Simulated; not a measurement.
Question: Bh III, configuration [Rn] 5f14 6d4 6f1 (not the ground configuration). All-electron calculation, Dirac Kohn-Sham, XLYP, spin-unpolarised, spherical densities, finite nucleus; open shells fill j = l - 1/2 first; Fermi nuclear charge, rms radius 5.97 fm (estimated from 0.836 A^(1/3) + 0.57 fm). Program: a radial shooting solver on a logarithmic mesh with Libxc functionals.

Spin-orbit splittings of the eigenvalues, e(l+1/2) - e(l-1/2), with zeta = 2 splitting/(2l+1) and mean radii in bohr:

shell  occ.  splitting (eV)  zeta (eV)  <r> j=l-1/2  <r> j=l+1/2
2p        6            8393       5595      0.03454      0.04705
3p        6            2008       1338       0.1074       0.1297
3d       10           362.4      145.0       0.1108       0.1171
4p        6           561.2      374.1       0.2446       0.2860
4d       10           94.88      37.95       0.2780       0.2894
4f       14           27.35      7.814       0.2696       0.2749
5p        6               ?          ?       0.5078       0.5919
5d       10           22.36      8.944       0.6344       0.6613
5f       14           4.091      1.169       0.8209       0.8429
6p        6           27.83      18.55        1.145        1.392
6d        4           2.044     0.8176        1.884        1.996
6f        1         0.03390   0.009685        5.153        5.201
7p        0           3.605      2.403        2.967        3.536

Estimate the 5p splitting.

Answer: 154.4 eV (zeta = 102.9 eV).

The run behind this took 0.21 s (wall time) on one thread (processor not recorded).
